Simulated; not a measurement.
```yaml
crystal:
  periodic: [false, false, false]
  atoms:
    - {symbol: Al, position_ang: [-1.822372, 1.811370, -1.706302]}
    - {symbol: Al, position_ang: [1.822383, -1.816310, -1.706219]}
    - {symbol: Al, position_ang: [-1.815967, -1.824280, 1.705807]}
    - {symbol: Al, position_ang: [1.811565, 1.820581, 1.703692]}
    - {symbol: Sb, position_ang: [-2.931125, -0.005767, 0.002684]}
    - {symbol: Sb, position_ang: [0.005213, -2.930454, -0.000640]}
    - {symbol: Sb, position_ang: [-0.006456, 2.930641, -0.003097]}
    - {symbol: Sb, position_ang: [2.929560, 0.006917, -0.003049]}
    - {symbol: H, position_ang: [-2.926168, 2.913333, -2.067897]}
    - {symbol: H, position_ang: [-0.974122, 0.967123, -2.770142]}
    - {symbol: H, position_ang: [2.929636, -2.917103, -2.061699]}
    - {symbol: H, position_ang: [0.978284, -0.974003, -2.774684]}
    - {symbol: H, position_ang: [-2.919507, -2.928904, 2.060498]}
    - {symbol: H, position_ang: [-0.976045, -0.978305, 2.774720]}
    - {symbol: H, position_ang: [0.964455, 0.974695, 2.767234]}
    - {symbol: H, position_ang: [2.910708, 2.927136, 2.065657]}
    - {symbol: H, position_ang: [-4.084198, -0.861826, -0.936783]}
    - {symbol: H, position_ang: [-4.084048, 0.848246, 0.944017]}
    - {symbol: H, position_ang: [-0.847293, -4.084062, -0.942533]}
    - {symbol: H, position_ang: [0.861360, -4.082797, 0.939441]}
    - {symbol: H, position_ang: [0.847267, 4.082880, -0.945380]}
    - {symbol: H, position_ang: [-0.862781, 4.084000, 0.935553]}
    - {symbol: H, position_ang: [4.077918, 0.865991, -0.945217]}
    - {symbol: H, position_ang: [4.086833, -0.843002, 0.936637]}
basis:
  gaussian: {orbitals: def2-TZVP}
magnetization: {spin_polarized: true, initial_magnetization: 2}
hamiltonian: {xc: pbe0, dispersion: d4}
scf: {omitted_lower_state_checks: [starts]}
output: {orbitals: {seedname: orbitals}}
```

```sh
$ dft run in.yaml --threads 4 --pin off --events-out ev --progress --plain --max-ram 6963MiB
```

(1) Does this run fit into the memory that it is given?

## Answers

(1) No. It has 444 basis functions, and the program plans for 8 GiB where 7 GiB are given.

Cost: a run of the PBE0-D4/def2-TZVP single point behind this (24 atoms in its input) lasted 14 s of wall time on 4 threads of Arm Neoverse V1. The host was shared with other jobs. The program was a development build.
